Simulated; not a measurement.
Reactions of C$_{2}$H$_{4}$FNOSi, SMILES `N#CC(O)(F)[SiH3]`.

Gas-phase electronic energies from the program, PBE0-D4/def2-TZVP geometries. CCSD(T)/CBS is the MP2 limit (def2-TZVPP, def2-QZVPP) plus CCSD(T) − MP2 in def2-TZVPP, frozen cores. This one scheme is used for every species, atoms too. No spin–orbit coupling; open shells (•) take unrestricted orbitals. Spin–orbit coupling would lower the free atoms: a little for C, F, O, Si. Each species was taken in one conformer, which may not be the lowest.

```tsv
reaction	HF/CBS(def2) (kcal/mol)
`N#CC(O)(F)[SiH3]` + H₂O → `OC(O)(F)[SiH3]` + `C#N`	-2.5
`N#CC(O)(F)[SiH3]` → `OC(F)=C=N[SiH3]`	17.3
`N#CC(O)(F)[SiH3]` → 2 C• + F• + 4 H• + N• + O• + Si•	621.5
`N#CC(O)(F)[SiH3]` → `C[SiH](F)N=C=O`	-115.8
`N#CC(O)(F)[SiH3]` + NH₃ → `N#CC(N)(F)[SiH3]` + H₂O	-3.0
`N#CC(O)(F)[SiH3]` + H₂S → `OC(F)([SiH3])S` + `C#N`	4.8
`N#CC(O)(F)[SiH3]` → `FC1([SiH3])N=CO1`	23.9
`N#CC(O)(F)[SiH3]` → `FC1N=C[SiH2]O1`	-35.6
`N#CC(O)(F)[SiH3]` + `CO[SiH3]` → `CO[SiH2]C#N` + `OC(F)[SiH3]`	-20.0
`N#CC(O)(F)[SiH3]` + ethanol → `CCOC#N` + `OC(F)[SiH3]`	6.1
```

(1) Give the CCSD(T)/CBS values in the same order. (Best estimate.)

Largest T1 diagnostic: 0.015, for `FC1([SiH3])N=CO1`.

## Answers

(1) The calculation gave: 0.6, 18.1, 923.6, -110.0, -5.5, 1.3, 19.4, -35.2, -18.7, 9.6 kcal/mol.

Wall-clock times of runs on species here (3 to 11 atoms): PBE0-D4/def2-TZVPP single point (17 runs), 0.2 to 3.9 s each; CCSD(T)/def2-TZVPP single point (17 runs), 0.3 s to 3.8 min each. They ran on 2 to 4 threads of various AMD EPYC, Arm Neoverse and Intel Xeon processors (where recorded). Some hosts were shared with other jobs. The program was a development build.
